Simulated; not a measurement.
Reactions of CHF3O (`OC(F)(F)F`).

Program: an electronic-structure code. Geometries: PBE0-D4/def2-TZVP. ΔE: electronic, gas phase. CCSD(T)/CBS adds triple-zeta CCSD(T) − MP2 to the extrapolated MP2 energy (def2 sets, frozen cores). This one scheme is used for every species, atoms too. Functionals use def2-TZVPP. Open shells (•) are unrestricted, without spin–orbit coupling. Spin–orbit coupling would lower the free atoms: a little for C, F, O. def2 core potentials past Kr. Bonds to Sn are less sure, by a few kJ/mol each and by 10 to 20 or more in all where they break to atoms, as the def2 sets lack core-valence functions. One conformer a species, not always the lowest.

```csv
reaction,PBE-D4 (kJ/mol),CCSD/CBS(def2) (kJ/mol),HF/CBS(def2) (kJ/mol)
`OC(F)(F)F` + `N[SiH3]` → `OC(F)(F)N[SiH3]` + H–F,-9,-13,12
`OC(F)(F)F` → `OF` + `F[C]F`,626,654,664
`OC(F)(F)F` + NH₃ → `NC(O)(F)F` + H–F,-3,-8,10
`OC(F)(F)F` + `[OH][SnH]([F])[F]` → `[F][SnH]([F])[O]C(F)(F)F` + H₂O,6,0,4
`OC(F)(F)F` → C• + 3 F• + H• + O•,2505,2333,1564
`OC(F)(F)F` → `F[C](F)F`• + `[OH]`•,488,487,339
`OC(F)(F)F` + `OBF` → `FBOC(F)(F)F` + H₂O,27,19,23
```

Question: Give the CCSD(T)/CBS values in the same order. (Best estimate.)

Answer: The calculation gave: -16, 646, -9, -1, 2388, 498, 19 kJ/mol.

Largest T1 diagnostic: 0.017, for `F[C]F`.

Wall-clock times of runs on species here: PBE0-D4/def2-TZVP vibrational analysis (13 runs), 0.8 s to 1.8 min each. They ran on 2 to 4 threads of various AMD EPYC, Arm Neoverse and Intel Xeon processors (where recorded). Some shared hosts; development build.
